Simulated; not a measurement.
`FC[SiH2][ZnH]` + H–F → `[F][ZnH]` + `FC[SiH3]` at 600 K and 1 bar (cleavage of the Zn–Si bond).

Gas-phase electronic energies from the program, PBE0-D4/def2-TZVP geometries. CCSD(T)/CBS is the MP2 limit (def2-TZVPP, def2-QZVPP) plus CCSD(T) − MP2 in def2-TZVPP, frozen cores. This one scheme is used for every species. Scalar relativity is left out up to krypton. Each species was taken in one conformer, which may not be the lowest.

| species | CCSD(T)/CBS energy (Eh) | H − E (kJ/mol) | S (J/(mol·K)) |
| --- | --- | --- | --- |
| `FC[SiH2][ZnH]` | -2208.27836 | 196.2 | 433.6 |
| H–F | -100.39570 | 42.3 | 194.0 |
| `[F][ZnH]` | -1878.79355 | 46.7 | 267.2 |
| `FC[SiH3]` | -429.90570 | 185.9 | 352.4 |

H − E and S are ideal-gas, rigid-rotor, harmonic terms from PBE0-D4/def2-TZVP, for one conformer and one mirror image of each species. 1 Eh = 2625.50 kJ/mol, R = 8.31446 J/(mol·K).

Task: By hand: ΔE, ΔH, ΔS and ΔG.

Result: ΔE = (-1878.79355) + (-429.90570) − (-2208.27836) − (-100.39570) = -0.02519 Eh = -66.1 kJ/mol. Δ(H − E) = 46.7 + 185.9 − 196.2 − 42.3 = -5.9, so ΔH = -72.0 kJ/mol. ΔS = 267.2 + 352.4 − 433.6 − 194.0 = -8.0 J/(mol·K). ΔG = -72.0 − 600 × (-8.0)/1000 = -67.2 kJ/mol.

Task: By hand: the equilibrium constant, and the temperature at which ΔG would vanish if ΔH and ΔS stayed fixed.

Result: log₁₀ K = −ΔG/(RT ln 10) = 5.9. ΔG = 0 at ΔH/ΔS = 9000 K, far beyond where these terms or the molecules hold.

The number of gas molecules stays the same, so ΔS is small and ΔH decides. A doubt of 5 kJ/mol in ΔE shifts log₁₀ K by 0.4 here. Other conformers and mirror images would add mixing entropy, several J/(mol·K) or more a flexible species. Modes under 60 cm⁻¹, often nearly free rotors, make the harmonic entropy too high. These are equilibria of isolated gas molecules and say nothing of rates. Largest T1 diagnostic: 0.018 (customary marks: 0.02 for closed shells, 0.045 for open ones).

Wall-clock times of runs on species here (2 to 9 atoms): CCSD(T)/def2-QZVPP single point, 0.75 s on 2 threads; PBE0-D4/def2-TZVPP single point (4 runs), 0.15 to 2.5 s each on 2 to 4 threads; PBE0-D4/def2-TZVP relaxation (4 runs), 0.76 to 22 s each on 2 to 4 threads; MP2/def2-QZVPP single point, 10 s on 2 threads; CCSD(T)/def2-TZVPP single point (2 runs), 0.25 to 23 s each on 2 threads; PBE0-D4/def2-TZVP vibrational analysis (4 runs), 1.2 to 88 s each on 2 to 4 threads. They ran on AMD EPYC 7R13 or Arm Neoverse V2 (where recorded). Some hosts were shared, so the times are rough. The program was a development build.
